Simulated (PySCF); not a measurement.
Electron correlation in Cr⁺ (chromium, charge +1)

[Ar] 3d4 4p1, one real determinant (an excited configuration). All numbers are calculated (PySCF 2.14, the spin-free X2C one-electron Hamiltonian (Gaussian nucleus), in aug-cc-pVTZ-DK). Frozen: [Ar]; 5 electrons correlated.

| level | correlation energy (mhartree) |
| --- | --- |
| CCSD | -56.57 |
| (T) | -0.90 |
| CCSD(T) | -57.47 |

Diagnostics: T1 = 0.010, D1 = 0.0246, largest double amplitude 0.038.

The real determinant used has ⟨L²⟩ near 8 against 12 for a pure F term, so it mixes terms.

Cost of the coupled-cluster step: 8 s of wall time on 1 thread of Intel(R) Xeon(R) 6975P-C (shared host), for 5 correlated electrons.

Iterations:

```
CC2 = 0
CCSD nocc = (np.int64(5), np.int64(0)), nmo = (84, 84)
frozen orbitals [[0, 1, 2, 3, 4, 5, 6, 7, 8], [0, 1, 2, 3, 4, 5, 6, 7, 8]]
max_cycle = 100
direct = 0
conv_tol = 1e-08
conv_tol_normt = 1e-06
diis_space = 8
diis_start_cycle = 0
Init t2, MP2 energy = -0.0496386448524061
Init E_corr(UCCSD) = -0.0496386448529185
cycle = 1  E_corr(UCCSD) = -0.0548587618833823  dE = -0.00522011703  norm(t1,t2) = 0.0240844
cycle = 2  E_corr(UCCSD) = -0.0558259067105169  dE = -0.000967144827  norm(t1,t2) = 0.0115922
cycle = 3  E_corr(UCCSD) = -0.0564591178895046  dE = -0.000633211179  norm(t1,t2) = 0.00677696
cycle = 4  E_corr(UCCSD) = -0.0564190651970161  dE = 4.00526925e-05  norm(t1,t2) = 0.00286538
cycle = 5  E_corr(UCCSD) = -0.0564891996441098  dE = -7.01344471e-05  norm(t1,t2) = 0.00198424
cycle = 6  E_corr(UCCSD) = -0.056495899241994  dE = -6.69959788e-06  norm(t1,t2) = 0.00165167
cycle = 7  E_corr(UCCSD) = -0.0565223650475113  dE = -2.64658055e-05  norm(t1,t2) = 0.00143445
cycle = 8  E_corr(UCCSD) = -0.0565645466184276  dE = -4.21815709e-05  norm(t1,t2) = 0.000754557
cycle = 9  E_corr(UCCSD) = -0.0565659324262615  dE = -1.38580783e-06  norm(t1,t2) = 0.000995316
cycle = 10  E_corr(UCCSD) = -0.0565729630763422  dE = -7.03065008e-06  norm(t1,t2) = 0.000549178
cycle = 11  E_corr(UCCSD) = -0.0565712950454251  dE = 1.66803092e-06  norm(t1,t2) = 0.000131826
cycle = 12  E_corr(UCCSD) = -0.0565723752832702  dE = -1.08023785e-06  norm(t1,t2) = 5.36142e-05
cycle = 13  E_corr(UCCSD) = -0.0565728447223936  dE = -4.69439123e-07  norm(t1,t2) = 3.25287e-05
cycle = 14  E_corr(UCCSD) = -0.0565727221091762  dE = 1.22613217e-07  norm(t1,t2) = 1.51131e-05
cycle = 15  E_corr(UCCSD) = -0.0565725593381997  dE = 1.62770976e-07  norm(t1,t2) = 6.7797e-06
cycle = 16  E_corr(UCCSD) = -0.0565725828064617  dE = -2.3468262e-08  norm(t1,t2) = 9.61692e-06
cycle = 17  E_corr(UCCSD) = -0.0565725259870634  dE = 5.68193982e-08  norm(t1,t2) = 5.03652e-06
cycle = 18  E_corr(UCCSD) = -0.0565725075378009  dE = 1.84492626e-08  norm(t1,t2) = 2.0433e-06
cycle = 19  E_corr(UCCSD) = -0.0565725059073509  dE = 1.63044998e-09  norm(t1,t2) = 4.57646e-06
cycle = 20  E_corr(UCCSD) = -0.0565724981367027  dE = 7.77064819e-09  norm(t1,t2) = 1.33462e-06
cycle = 21  E_corr(UCCSD) = -0.0565724891039201  dE = 9.03278258e-09  norm(t1,t2) = 9.55218e-07
UCCSD converged
E(UCCSD) = -1049.310686818545  E_corr = -0.05657248910392011
UCCSD(T) correction = -0.00090171449682004
```

The reference is one real determinant that mixes LS terms of this configuration.
